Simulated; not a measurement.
The gradient vanishes at this geometry of [SbH3F]− (point group C2v).

```xyz
5

Sb     0.0000     0.1916     0.0000
H      1.6662    -0.0846     0.0000
H      0.0000     1.9290     0.0000
H     -1.6662    -0.0846     0.0000
F      0.0000    -1.9516     0.0000
```
Charge -1, spin multiplicity 1.

### Question
Is this stationary point a minimum or a saddle point for PBE/def2-TZVPD with def2 ECPs, restricted as run? Give the evidence from the Hessian.

### Answer
First-order saddle, 1005i cm⁻¹. Vibrational wavenumbers (cm⁻¹): 1005i, 341, 454, 478, 801, 889, 1770, 1901, 1967. The lowest imaginary mode moves mainly H2, H4, H3. Stepping along it and relaxing lowers the energy by 41.1 kcal/mol: the bonds are kept, in a shape that is four-coordinate with largest angles of 162° and 96°, trans F/H (that point against this one: H–Sb 1.73/1.87 against 1.69/1.74 Å; F–Sb 2.23 against 2.14 Å; sorted bond angles differing by up to 65°), and the point group is then Cs (minimum).
